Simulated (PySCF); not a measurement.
Isomers of C8H14OSi, one GFN2-xTB conformer each. Single-point energies are computed at PBE0/pcSseg-1 (PySCF, gas phase, no added dispersion term), electronic only.

Question: Rank them by PBE0/pcSseg-1 energy, lowest first (kcal/mol).
A. `[CH3:1][O:2]/[CH:3]=[CH:4]\[C@H:5]([CH3:6])[C:7]1=[CH:8][SiH2:9][CH2:10]1` with C1–O2–C3–C4 176°, C3–C4–C5–C6 -134°, C4–C5–C7–C8 111°
B. `[CH:1]#[C:2][Si@:3]1([CH3:4])[CH2:5][C@@H:6]([CH2:7][O:8][CH3:9])[CH2:10]1` with C5–C6–C7–O8 55°, C6–C7–O8–C9 180°, C2–Si3–C5–C6 -119°, Si3–C5–C6–C7 -107°, C5–C6–C10–Si3 -11°, C2–Si3–C10–C6 119°
C. `[CH3:1][C:2](=[O:3])[C:4]#[C:5][CH2:6][CH2:7][SiH:8]([CH3:9])[CH3:10]` with C5–C6–C7–Si8 180°, C6–C7–Si8–C9 -64°
D. `[CH2:1]=[CH:2][CH2:3][C:4]1=[CH:5][C@H:6]([CH3:7])[SiH2:8][CH2:9][O:10]1` with C1–C2–C3–C4 119°, C2–C3–C4–C5 -109°, C4–C5–C6–C7 140°, C5–C6–Si8–C9 -36°, C6–Si8–C9–O10 54°, Si8–C9–O10–C4 -48°

Answer: C (0.0), D (7.1), B (20.0), A (21.3).

As drawn, the lowest has a C=O bond and a C≡C bond, which the highest lacks; the highest has a four-membered ring and a C=C bond outside aromatic rings, which the lowest lacks. Neighbours under 2.5 kcal/mol apart (C#C[Si@]1(C)C[C@@H](COC)C1 and CO/C=C\[C@H](C)C1=C[SiH2]C1) can change places with a better method, another conformer or zero-point energy. GFN2-xTB itself gives, in the same order: 17.7, 0.0, 36.8, 17.5. GFN2-xTB puts C=CCC1=C[C@H](C)[SiH2]CO1 lowest instead; measured from each level's own lowest isomer, the values differ by up to 17.7 kcal/mol (CC(=O)C#CCC[SiH](C)C: 17.7 against 0.0).

Q: Which frontier levels, dipoles and rotational constants go with these structures?

A: 
```
                     SMILES  HOMO (eV, PBE0/pcSseg-1)  LUMO (eV)  dipole (D)       A, B, C (MHz)
       CC(=O)C#CCC[SiH](C)C                     -7.48      -1.31        3.71  2910, 314.6, 309.3
  C=CCC1=C[C@H](C)[SiH2]CO1                     -6.19       0.31        1.14  2034, 677.1, 553.1
 C#C[Si@]1(C)C[C@@H](COC)C1                     -7.34       0.22        1.58  2294, 672.4, 581.8
CO/C=C\[C@H](C)C1=C[SiH2]C1                     -6.36       0.09        2.44  1791, 620.9, 497.6
```

Timing: 4 timed runs behind this (PBE0/pcSseg-1 NMR shielding; inputs of 24 atoms) took 59 s to 2.3 min of wall time each, on one thread of various Arm Neoverse and Intel Xeon processors. The hosts were shared with other jobs.
